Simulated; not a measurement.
Results at the PBE0-D4/def2-TZVP geometry: size of the dipole moment (B3LYP/def2-TZVPP) 1.76 D; zero-point energy (PBE0-D4/def2-TZVP) 300.5 kJ/mol; size of the dipole moment (ωB97M-V/def2-TZVPP) 1.76 D.

Each molecule was computed in one conformer, which needn't be the lowest.

Problem. Which molecule gave them?
A. `CN[SiH](C)O`
B. `CCCCCl`
C. `O=C(S)O[SiH3]`
D. `O[BH][Sb]([SH])[SH]`

Solution. A. The others give `O[BH][Sb]([SH])[SH]`: 1.70, 122.7, 1.77; `CCCCCl`: 1.97, 325.1, 1.97; `O=C(S)O[SiH3]`: 2.35, 129.2, 2.34.

B3LYP here is the variant with VWN-RPA as its local correlation; programs differ in this.

Wall times of runs on species here: PBE0-D4/def2-TZVP vibrational analysis (4 runs), 92 s to 3.7 min each. They ran on 4 threads of various AMD EPYC, Arm Neoverse and Intel Xeon processors (where recorded). Some shared hosts; development build.
